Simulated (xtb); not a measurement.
CH, charge +1, singlet, geometry from GFN2-xTB (a state made from the parent by changing its charge), atoms displaced at random by about 0.06 Å a coordinate; GFN2-xTB in xtb.

This input is right and runs as meant.

xtb was given this input:
```
$ xtb mol.xyz --gfn 2 --chrg 1 --uhf 0 --opt --json

# file mol.xyz
2

C     -0.08016819    -0.01365813    -0.18402678
H     -0.04329115    -0.01863574     1.01795400
```

It converges to -1.69729 Eh.

Edit:
```diff
-$ xtb mol.xyz --gfn 2 --chrg 1 --uhf 0 --opt --json
+$ xtb mol.xyz --gfn 3 --chrg 1 --uhf 0 --opt --json
```

### Question
What happens when this is run?

### Answer
--gfn 3 names no method. The program accepts it and gives the same energy as the correct input, -1.69729 Eh, so here the slip does no harm.

Edit:
```diff
-$ xtb mol.xyz --gfn 2 --chrg 1 --uhf 0 --opt --json
+$ xtb mol.xyz --gfn 2 --chrg 1 --uhf 0 --opt --charge=0 --json
```

### Question
What happens when this is run?

### Answer
An option is misspelt. The program ignores the option; the run is otherwise unchanged.

Edit:
```diff
-$ xtb mol.xyz --gfn 2 --chrg 1 --uhf 0 --opt --json
+$ xtb mol.xyz --gfn 2 --chrg 1 --uhf 0 --opt --cycles 2 --json
```

### Question
Predict the outcome of the edited job.

### Answer
--cycles 2 caps the optimiser at two cycles, which would stop a longer optimisation early. This starting geometry already meets the convergence criteria, so the optimiser finishes in one step and never reaches the cap. The run gives the same energy as the correct input, -1.69729 Eh, so here the slip does no harm.
